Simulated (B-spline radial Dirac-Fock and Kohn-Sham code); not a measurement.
## Energy-loss ionisation edge N3 (4p3/2) of Te

System: neutral tellurium, [Kr] 4d10 5s2 5p4. These are calculated numbers from an atomic code on a B-spline grid; the model is the first Born approximation with generalised oscillator strengths from a Dirac-Hartree-Slater potential (longitudinal and transverse terms; continuum final states only, so no white lines or fine structure). The edge is taken at 103.3 eV (tabulated value).

Generalised oscillator strength df/dE of the whole subshell in 10⁻³ per eV, against momentum transfer:

```csv
q (1/a₀),20 eV above,30 eV above,80 eV above,200 eV above
0.0400,3.05,2.85,2.56,2.07
0.0527,3.07,2.86,2.56,2.07
0.0695,3.11,2.88,2.56,2.07
0.0916,3.18,2.92,2.56,2.07
0.121,3.31,2.98,2.56,2.07
0.159,3.52,3.09,2.56,2.08
0.210,3.89,3.28,2.56,2.08
0.277,4.51,3.61,2.56,2.08
0.365,5.58,4.18,2.55,2.10
0.481,7.35,5.14,2.56,2.11
0.634,10.2,6.75,2.59,2.15
0.836,14.6,9.34,2.69,2.21
1.10,20.6,13.3,3.01,2.32
1.45,27.1,18.3,3.84,2.56
1.91,30.9,22.7,5.59,3.11
2.52,27.6,22.5,7.85,4.38
3.33,17.4,15.6,8.01,6.45
4.39,7.50,7.18,4.75,6.43
5.78,2.25,2.27,1.78,2.93
7.62,0.396,0.419,0.399,0.703
10.0,0.0335,0.0368,0.0390,0.0804
13.2,0.00425,0.00466,0.00551,0.00970
17.5,0.00128,0.00140,0.00166,0.00286
23.0,0.000209,0.000229,0.000301,0.000531
30.3,2.41e-05,2.64e-05,3.69e-05,6.34e-05
40.0,6.08e-06,6.62e-06,9.19e-06,1.53e-05
```

As q goes to zero the values tend to the optical oscillator strength. At 200 eV above the edge the largest value on this grid is at q = 3.33 per a₀; a free electron at rest would take up the loss of 303 eV at q = 4.72 per a₀, where the Bethe ridge forms once the loss is well above the edge energy.
